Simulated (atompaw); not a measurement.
Building the PAW (atompaw) potential for astatine (PBEsol, scalar-relativistic).

- Element: At
- Generator: atompaw 4.2.0.5
- Type: PAW
- Functional: PBEsol
- Relativity: scalar-relativistic
- Frozen core: [Xe] 4f14
- Valence charge: 17
- Reference configuration: 5d10 6s2 6p2 (charge +3)
- Partial waves: 6s (bound); 6s channel at -3.2 Ry; 6p (bound); 6p channel at -1.2 Ry; 5d (bound); 5d channel at -0.4 Ry
- Local potential: vpsmatchnc scheme with l = 3 at 1 Ry, radius 1.55 bohr
- Core correction: smooth core density matched at 1.75 bohr
- Augmentation charge: sinc compensation charge, radius 1.70 bohr; PAW radius 2.35 bohr; waves and projectors: bloechl

All-electron outer shells of the reference configuration (PBEsol, scalar-relativistic, ld1.x):

```tsv
shell	level (eV)	outermost node (bohr)	outermost maximum (bohr)
5p	-147.03	0.46	0.81
5d	-69.62	0.49	0.96
6s	-47.40	0.93	1.68
6p	-32.38	1.06	2.03
```

(1) Does the generator finish with these settings?

## Answers

(1) No. atompaw 4.2.0.5 stopped with "atompaw: The overlap operator has at least one negative eigenvalue!": the overlap operator built from these waves and projectors is not positive definite.

The atompaw run behind this lasted 19 s of wall time on one thread (processor not recorded).
